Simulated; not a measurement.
`CC[SiH](O)[SiH3]` + `N[SiH](N)N` → `N[SiH](N)N[SiH3]` + `CC[SiH2]O`  (cleavage of the Si–Si bond)

Program: an electronic-structure code. Geometries: PBE0-D4/def2-TZVP. ΔE: electronic, gas phase. CCSD(T)/CBS is the MP2 limit (def2-TZVPP, def2-QZVPP) plus CCSD(T) − MP2 in def2-TZVPP, frozen cores. DFT in def2-TZVPP. One conformer a species, not always the lowest.

| level | ΔE (eV) |
| --- | --- |
| PBE | -0.41 |
| CCSD/CBS(def2) | -0.64 |

Problem. What does CCSD(T)/CBS give? (An estimate is asked.)

Solution. The calculation gave: -0.63 eV. The listed levels differ from it by 0.22, -0.01 eV.

Largest T1 diagnostic among the species: 0.011.

In def2-TZVPP, CCSD(T) changes the Hartree–Fock value by +0.14 eV (the triples alone add +0.02 eV) and MP2 changes it by +0.06 eV. From PBE to PBE0 (25 % exact exchange), in def2-TZVPP and without D4, ΔE moves by −0.07 eV.

CCSD(T)/CBS has its own doubt, a few kJ/mol and more with outer-core shells, so smaller differences from it don't rank the levels.

Wall-clock times of runs on species here: PBE0-D4/def2-TZVP vibrational analysis (2 runs), 65 to 89 s each. They ran on 4 threads of Arm Neoverse V1 or Intel Xeon Platinum 8581C. Shared hosts; development build.
